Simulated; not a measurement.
Values are calculated unless marked as measured or tabulated.
Species: Lv. Configuration: [Rn] 5f14 6d10 7s2 7p4 (a chosen configuration; the ground configuration is not known). Level of theory: Dirac Kohn-Sham, LDA (Slater exchange, VWN5 correlation), spin-unpolarised, spherical densities, finite nucleus; open shells fill j = l - 1/2 first; Fermi nuclear charge, rms radius 6.12 fm (estimated from 0.836 A^(1/3) + 0.57 fm) (a radial shooting solver on a logarithmic mesh with Libxc functionals).

Spin-orbit splittings of the eigenvalues, e(l+1/2) - e(l-1/2), with zeta = 2 splitting/(2l+1) and mean radii in bohr:

| shell | occ. | splitting (eV) | zeta (eV) | <r> j=l-1/2 | <r> j=l+1/2 |
|---|---|---|---|---|---|
| 2p | 6 | 13300 | 8869 | 0.02865 | 0.04281 |
| 3p | 6 | 3237 | 2158 | 0.09195 | 0.1172 |
| 3d | 10 | 526.4 | 210.5 | 0.09965 | 0.1063 |
| 4p | 6 | 933.5 | 622.3 | 0.2097 | 0.2554 |
| 4d | 10 | 144.4 | 57.76 | 0.2463 | 0.2581 |
| 4f | 14 | 43.00 | 12.29 | 0.2369 | 0.2424 |
| 5p | 6 | 275.5 | 183.7 | 0.4268 | 0.5147 |
| 5d | 10 | 37.90 | 15.16 | 0.5397 | 0.5648 |
| 5f | 14 | 8.545 | 2.442 | 0.6348 | 0.6497 |
| 6p | 6 | 62.98 | 41.99 | 0.8899 | 1.108 |
| 6d | 10 | 5.587 | 2.235 | 1.363 | 1.459 |
| 7p | 4 | 6.155 | 4.104 | 2.369 | 3.429 |

The calculation behind this took 0.33 s on one thread of Intel Xeon Platinum 8259CL. The host was shared with other jobs, which can slow a run.
